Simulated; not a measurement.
Program: an electronic-structure code.

Input:

```yaml
crystal:
  lattice:
    - [7.53, 0.0, 0.0]
    - [-3.765, 6.521171, 0.0]
    - [0.0, 0.0, 13.0]
  atoms:
    - { symbol: B, position: [-0.01530742, -0.01241413, 0.07323013] }
    - { symbol: "N", position: [0.20703557, 0.09870973, 0.07351768] }
    - { symbol: B, position: [-0.01663396, 0.32024808, 0.07461804] }
    - { symbol: "N", position: [0.20705064, 0.43215298, 0.07522189], spin: 0.07 }
    - { symbol: B, position: [-0.01549016, 0.65410317, 0.07330401] }
    - { symbol: "N", position: [0.20705721, 0.76539554, 0.07381026] }
    - { symbol: B, position: [0.31831785, -0.01217982, 0.07353264] }
    - { symbol: "N", position: [0.54031969, 0.09868671, 0.07323379] }
    - { symbol: B, position: [0.31901952, 0.32046829, 0.07435313] }
    - { symbol: "N", position: [0.54048761, 0.43202688, 0.07254233] }
    - { symbol: B, position: [0.31892299, 0.65552705, 0.0737929] }
    - { symbol: "N", position: [0.54038584, 0.76543461, 0.0727771] }
    - { symbol: B, position: [0.65147662, -0.0122809, 0.07285525] }
    - { symbol: "N", position: [0.87352001, 0.09856085, 0.07246411] }
    - { symbol: B, position: [0.6514242, 0.32089133, 0.07291955] }
    - { symbol: "N", position: [0.87353429, 0.43202241, 0.07276832] }
    - { symbol: B, position: [0.65145935, 0.65413677, 0.07305037] }
    - { symbol: "N", position: [0.87368084, 0.76537239, 0.07316693] }
    - { symbol: S, position: [0.18050926, 0.39034944, 0.29377274], spin: 0.12 }
    - { symbol: H, position: [0.23019994, 0.58976362, 0.28968464] }
magnetization:
  spin_polarized: true
basis:
  ecutwfc: 420.0
kpoints:
  mp_grid: { grid: [2, 2, 1] }
hamiltonian:
  xc: pbe
  dispersion: d3bj
scf:
  occupations: { method: gaussian, width: 0.02 }
  lower_state_search: "off"
  max_iter: 65
neb:
  images: 3
  f_tol: 0.2
  max_iterations: 8
  order_check: false
  final_atoms:
    - { symbol: B, position: [-0.00359612, -0.00542783, 0.07329898] }
    - { symbol: "N", position: [0.2208571, 0.10394104, 0.07556707] }
    - { symbol: B, position: [0.00063004, 0.331038, 0.10676553] }
    - { symbol: "N", position: [0.22359822, 0.43858005, 0.06947531] }
    - { symbol: B, position: [-0.01193436, 0.65416012, 0.07032779] }
    - { symbol: "N", position: [0.21867191, 0.76734642, 0.09757597] }
    - { symbol: B, position: [0.33496951, -0.00011759, 0.08238684] }
    - { symbol: "N", position: [0.55317739, 0.1040268, 0.07579934] }
    - { symbol: B, position: [0.33247273, 0.32699937, 0.06653459] }
    - { symbol: "N", position: [0.55390836, 0.43744538, 0.05896049] }
    - { symbol: B, position: [0.33665044, 0.65491641, 0.07023377] }
    - { symbol: "N", position: [0.55467028, 0.77201823, 0.06122926] }
    - { symbol: B, position: [0.66826156, -0.00523757, 0.07313816] }
    - { symbol: "N", position: [0.88639807, 0.10295508, 0.08153716] }
    - { symbol: B, position: [0.6655184, 0.3273023, 0.06656719] }
    - { symbol: "N", position: [0.88534587, 0.43836911, 0.06993498] }
    - { symbol: B, position: [0.66485544, 0.65949296, 0.05868345] }
    - { symbol: "N", position: [0.88732864, 0.77187737, 0.06158453] }
    - { symbol: S, position: [0.05231936, 0.39571844, 0.25689959] }
    - { symbol: H, position: [0.19811955, 0.7245963, 0.1773462] }
  optimiser: quickmin
```

Run as:

```bash
$ dft run input.yaml --threads 2 --pin off --max-ram 5120MiB --backend cpu --events-out ev --progress --plain --runs-dir out
```

What does the program answer?

The program refused the input.

```
Error: YAML parse error: error: line 66 column 14: unknown variant `quickmin`, expected one of quadratic_models, fire, lbfgs
  --> <input>:66:14
   |
64 |     - { symbol: S, position: [0.05231936, 0.39571844, 0.25689959] }
65 |     - { symbol: H, position: [0.19811955, 0.7245963, 0.1773462] }
66 |   optimiser: quickmin
   |              ^ unknown variant `quickmin`, expected one of quadratic_models, fire, lbfgs
67 | checkpoint: { write: ck, compress: false, write_wavefunctions: false, write_ev…
```

The PBE-D3(BJ) path search behind this (20 atoms in its input) lasted 0.02 s of wall time on 2 threads of Intel Xeon 6975P-C (Granite Rapids). The host was shared, and the program was a development build.
